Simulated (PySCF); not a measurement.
F3OW (SMILES [O]=[W+]([F])([F])[F]), charge +1, singlet, at a GFN2-xTB geometry (such geometries of metal compounds can be far from the true shape) (the multiplicity is a formal guess) (core potentials on W).

Input for PySCF:
```python
from pyscf import gto, scf, dft

mol = gto.M(
    atom='''
W     0.03276909    0.01661360   -0.03832689
O     1.06473280    0.53980879   -1.24531676
F     0.85407835   -0.92010144    1.24100277
F    -1.27389095   -1.04545804   -0.63272718
F    -0.79605128    1.34912875    0.81380483
''',
    basis='def2-svp',
    ecp={'W': 'def2-svp'},
    charge=1,
    verbose=4,
)

mf = dft.RKS(mol)
mf.xc = 'b3lyp5'
mf.grids.atom_grid = (99, 590)
mf.grids.prune = None
mf.kernel()
```

Problem. Estimate the nuclear repulsion energy that B3LYP5/def2-SVP run with PySCF returns for this input.

Solution. 232.3125 Eh

Problem. Give the HOMO-LUMO gap at the level B3LYP5/def2-SVP.

Solution. 7.18 eV

Problem. Give the Mulliken (on the basis functions themselves) charges in atom order at the level B3LYP5/def2-SVP.

Solution. W1 1.64, O2 -0.14, F3 -0.17, F4 -0.17, F5 -0.17

Problem. Predict the total energy from B3LYP5/def2-SVP.

Solution. -441.243558 Ha
